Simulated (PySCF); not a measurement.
PySCF input for In(H)(F)2(OMe2) (C2H7F2InO), SMILES COC.[F][InH][F] (of its parts, which are bonded in the computed structure), neutral, multiplicity 1, TDA-LC-ωPBE/def2-SVPD. Geometry: PBE-D3(BJ)/def2-SVP. The def2 effective core potentials stand for the cores of In; spin–orbit coupling is left out.

```python
import numpy as np
from pyscf import gto, scf, dft, tdscf

mol = gto.M(
    atom='''
    In   -0.16292367   -0.77919621    0.21618663
    H     0.26858752   -2.25854011   -0.53088680
    F     0.92186488    0.11525608    1.63201829
    F    -2.01670291   -0.04773772    0.32477752
    C     1.86060339    1.27543877   -1.13000484
    O     0.45522887    0.99508989   -1.17101813
    C    -0.36267950    2.15486771   -0.92712918
    H     2.17128241    1.53416158   -0.09585543
    H     2.38688358    0.35732306   -1.45482769
    H     2.10169520    2.09974084   -1.83391731
    H    -0.30733242    2.83792208   -1.80085766
    H    -0.02366692    2.68156021   -0.00943768
    H    -1.39002115    1.77822338   -0.76757511
    ''',
    basis='def2-SVPD',
    ecp={'In': 'def2-svp'},
    charge=0,
    spin=0,
    max_memory=1600,
    verbose=4,
)
mf = dft.RKS(mol, xc='lc_wpbe').density_fit(auxbasis='def2-universal-jkfit')
mf.grids.level = 3
mf.conv_tol = 1e-9
mf.max_cycle = 100
mf.kernel()
mf.grids = dft.Grids(mol).set(level=1).build(with_non0tab=True)  # coarser grid for the response kernel
td = tdscf.TDA(mf)
td.singlet = True
td.nstates = 10
td.conv_tol = 1e-4
td.positive_eig_threshold = 1e-6
td.kernel(x0=td.get_init_guess(mf, 15))
td.analyze()
tt = tdscf.TDA(mf)
tt.singlet = False
tt.nstates = 4
tt.conv_tol = 1e-4
tt.positive_eig_threshold = 1e-6
tt.kernel(x0=tt.get_init_guess(mf, 9))
tt.analyze(verbose=3)
```

It prints:

```
PySCF version 2.14.0

[INPUT] verbose = 4
[INPUT] num. atoms = 13
[INPUT] num. electrons = 66
[INPUT] charge = 0
[INPUT] spin (= nelec alpha-beta = 2S) = 0
[INPUT] symmetry False subgroup None
[INPUT] Mole.unit = angstrom
[INPUT] Symbol           X                Y                Z      unit          X                Y                Z       unit  Magmom
[INPUT]  1 In    -0.162923670000  -0.779196210000   0.216186630000 AA   -0.307881115509  -1.472467434199   0.408533522493 Bohr   0.0
[INPUT]  2 H      0.268587520000  -2.258540110000  -0.530886800000 AA    0.507556853276  -4.268022249245  -1.003230655147 Bohr   0.0
[INPUT]  3 F      0.921864880000   0.115256080000   1.632018290000 AA    1.742072147055   0.217802425391   3.084067598381 Bohr   0.0
[INPUT]  4 F     -2.016702910000  -0.047737720000   0.324777520000 AA   -3.811016174513  -0.090211216611   0.613740564215 Bohr   0.0
[INPUT]  5 C      1.860603390000   1.275438770000  -1.130004840000 AA    3.516030833537   2.410229963952  -2.135399667033 Bohr   0.0
[INPUT]  6 O      0.455228870000   0.995089890000  -1.171018130000 AA    0.860257888295   1.880447361424  -2.212903552600 Bohr   0.0
[INPUT]  7 C     -0.362679500000   2.154867710000  -0.927129180000 AA   -0.685364925994   4.072109806569  -1.752020232293 Bohr   0.0
[INPUT]  8 H      2.171282410000   1.534161580000  -0.095855430000 AA    4.103129093986   2.899145217030  -0.181140510252 Bohr   0.0
[INPUT]  9 H      2.386883580000   0.357323060000  -1.454827690000 AA    4.510556257421   0.675242721392  -2.749225892534 Bohr   0.0
[INPUT] 10 H      2.101695200000   2.099740840000  -1.833917310000 AA    3.971628325313   3.967935120164  -3.465601450999 Bohr   0.0
[INPUT] 11 H     -0.307332420000   2.837922080000  -1.800857660000 AA   -0.580774103000   5.362895494056  -3.403127766725 Bohr   0.0
[INPUT] 12 H     -0.023666920000   2.681560210000  -0.009437680000 AA   -0.044723997012   5.067414383431  -0.017834630451 Bohr   0.0
[INPUT] 13 H     -1.390021150000   1.778223380000  -0.767575110000 AA   -2.626759280853   3.360355176498  -1.450506737933 Bohr   0.0

nuclear repulsion = 382.574456289582
number of shells = 83
number of NR pGTOs = 296
number of NR cGTOs = 197
basis = def2-SVPD
ecp = {'In': 'def2-svp'}


[settings echo left out]
init E= -523.23131334471
  HOMO = -0.603380198051589  LUMO = -0.554741626147848  gap/eV = 1.32352
cycle= 1 E= -544.314292958337  delta_E= -21.1  |g|= 1.89  |ddm|=   15
  HOMO = -0.181471980184575  LUMO = 0.0366278831927502  gap/eV = 5.93480
cycle= 2 E= -544.781846089455  delta_E= -0.468  |g|= 1.45  |ddm|= 8.59
  HOMO = -0.4276556383532  LUMO = 0.0439789611398282  gap/eV = 12.83383
cycle= 3 E= -545.102469837852  delta_E= -0.321  |g|= 0.266  |ddm|= 2.11
  HOMO = -0.429164907199321  LUMO = 0.0411730650858589  gap/eV = 12.79855
cycle= 4 E= -545.113418410215  delta_E= -0.0109  |g|=  0.1  |ddm|= 0.317
  HOMO = -0.435861838075608  LUMO = 0.0391765958978504  gap/eV = 12.92645
cycle= 5 E= -545.115632685294  delta_E= -0.00221  |g|= 0.0128  |ddm|= 0.164
  HOMO = -0.437923340020915  LUMO = 0.0400519288951746  gap/eV = 13.00637
cycle= 6 E= -545.115709318662  delta_E= -7.66e-05  |g|= 0.00884  |ddm|= 0.0369
  HOMO = -0.436710465779889  LUMO = 0.0401367394509041  gap/eV = 12.97567
cycle= 7 E= -545.115728065957  delta_E= -1.87e-05  |g|= 0.00186  |ddm|= 0.0125
  HOMO = -0.437014022972516  LUMO = 0.0400663048832249  gap/eV = 12.98202
cycle= 8 E= -545.115729852916  delta_E= -1.79e-06  |g|= 0.000521  |ddm|= 0.00533
  HOMO = -0.436909587208387  LUMO = 0.0400606381671004  gap/eV = 12.97902
cycle= 9 E= -545.115730012934  delta_E= -1.6e-07  |g|= 0.000164  |ddm|= 0.00149
  HOMO = -0.436927725053568  LUMO = 0.040060334100558  gap/eV = 12.97951
cycle= 10 E= -545.115730026126  delta_E= -1.32e-08  |g|= 4.64e-05  |ddm|= 0.000414
  HOMO = -0.436926620782155  LUMO = 0.0400601591083704  gap/eV = 12.97947
cycle= 11 E= -545.115730027322  delta_E= -1.2e-09  |g|= 1.05e-05  |ddm|= 0.000137
  HOMO = -0.436926215055689  LUMO = 0.0400599422278763  gap/eV = 12.97945
cycle= 12 E= -545.115730027384  delta_E= -6.14e-11  |g|= 4.67e-06  |ddm|= 3.3e-05
  HOMO = -0.43692665871193  LUMO = 0.0400599583886522  gap/eV = 12.97947
Extra cycle  E= -545.11573002739  delta_E= -6.48e-12  |g|= 4.53e-06  |ddm|= 1.02e-05
converged SCF energy = -545.11573002739
tot grids = 51536
Overwritten attributes  positive_eig_threshold  of <class 'pyscf.tdscf.rks.TDA'>


******** <class 'pyscf.tdscf.rks.TDA'> for <class 'pyscf.df.df_jk.DFRKS'> ********
nstates = 10 singlet
deg_eia_thresh = 1.000e-03
wfnsym = None
conv_tol = 0.0001
eigh lindep = 1e-12
eigh level_shift = 0
eigh max_cycle = 100


Excitation energies (eV)
[7.82093571 7.88032154 7.9568202  8.05357738 8.15999472 8.49235155
 8.89999869 8.95919442 9.13012337 9.21562842]

** Singlet excitation energies and oscillator strengths **
Excited State   1:      7.82094 eV    158.53 nm  f=0.1654
      27 -> 34        0.10100
      28 -> 34        0.21604
      31 -> 37       -0.10208
      32 -> 34        0.56789
      32 -> 35       -0.12723
      32 -> 36        0.10705
Excited State   2:      7.88032 eV    157.33 nm  f=0.0178
      30 -> 34        0.19501
      31 -> 34        0.54951
      31 -> 35       -0.18522
      32 -> 37       -0.16207
Excited State   3:      7.95682 eV    155.82 nm  f=0.0038
      28 -> 34        0.12116
      29 -> 37       -0.15012
      30 -> 34       -0.56203
      30 -> 35        0.21003
      31 -> 34        0.15688
Excited State   4:      8.05358 eV    153.95 nm  f=0.0370
      29 -> 34        0.24258
      33 -> 34       -0.28510
      33 -> 35        0.32029
      33 -> 36        0.39598
      33 -> 43        0.11495
Excited State   5:      8.15999 eV    151.94 nm  f=0.0121
      29 -> 34       -0.51808
      29 -> 35        0.19605
      30 -> 37       -0.15218
      33 -> 35        0.14618
      33 -> 36        0.25412
Excited State   6:      8.49235 eV    146.00 nm  f=0.1888
      26 -> 34        0.11634
      28 -> 34       -0.24146
      29 -> 34        0.12493
      31 -> 37        0.11940
      32 -> 34        0.15901
      32 -> 35        0.35030
      32 -> 36        0.41083
      32 -> 38        0.10706
Excited State   7:      8.90000 eV    139.31 nm  f=0.1831
      26 -> 34        0.16485
      27 -> 34        0.25027
      28 -> 34       -0.27280
      30 -> 35        0.13628
      30 -> 36        0.15090
      31 -> 34        0.10821
      31 -> 37        0.11885
      32 -> 35       -0.23299
      32 -> 37        0.14677
      33 -> 34       -0.24516
      33 -> 36       -0.15425
Excited State   8:      8.95919 eV    138.39 nm  f=0.2477
      27 -> 34       -0.36969
      27 -> 35        0.11047
      28 -> 34       -0.14863
      30 -> 35       -0.12045
      30 -> 36       -0.15171
      31 -> 34       -0.13512
      31 -> 37        0.13743
      32 -> 34        0.11697
      32 -> 35       -0.30327
      32 -> 37       -0.20613
Excited State   9:      9.13012 eV    135.80 nm  f=0.0749
      28 -> 34       -0.21043
      28 -> 35        0.10794
      32 -> 35       -0.14468
      33 -> 34        0.44339
      33 -> 35       -0.15187
      33 -> 36        0.32031
      33 -> 40        0.11522
Excited State  10:      9.21563 eV    134.54 nm  f=0.0467
      27 -> 34        0.32734
      31 -> 34       -0.11875
      31 -> 35       -0.10194
      31 -> 36       -0.18936
      32 -> 37       -0.47627
      33 -> 37       -0.11066

** Transition electric dipole moments (AU) **
state          X           Y           Z        Dip. S.      Osc.
  1         0.3429     -0.6580     -0.5591      0.8630      0.1654
  2        -0.1737     -0.1017     -0.2270      0.0920      0.0178
  3        -0.0974     -0.0731     -0.0668      0.0193      0.0038
  4         0.1486      0.2513     -0.3195      0.1873      0.0370
  5        -0.1009     -0.0649      0.2151      0.0606      0.0121
  6         0.2469      0.7096     -0.5856      0.9074      0.1888
  7        -0.4552     -0.7476     -0.2708      0.8395      0.1831
  8         0.7466     -0.7556      0.0015      1.1283      0.2477
  9        -0.0743     -0.4814     -0.3124      0.3349      0.0749
 10         0.3244      0.2010      0.2476      0.2069      0.0467

WARN: ECP detected. Skipping calculation of transition velocity and magnetic dipole moments, which have not yet been implemented.



******** <class 'pyscf.tdscf.rks.TDA'> for <class 'pyscf.df.df_jk.DFRKS'> ********
nstates = 4 triplet
deg_eia_thresh = 1.000e-03
wfnsym = None
conv_tol = 0.0001
eigh lindep = 1e-12
eigh level_shift = 0
eigh max_cycle = 100


Excitation energies (eV)
[6.34757637 7.366815   7.47955473 7.50210514]

** Triplet excitation energies and oscillator strengths **
Excited State   1:      6.34758 eV    195.33 nm  f=0.0000
Excited State   2:      7.36681 eV    168.30 nm  f=0.0000
Excited State   3:      7.47955 eV    165.76 nm  f=0.0000
Excited State   4:      7.50211 eV    165.27 nm  f=0.0000
```

The run converged.
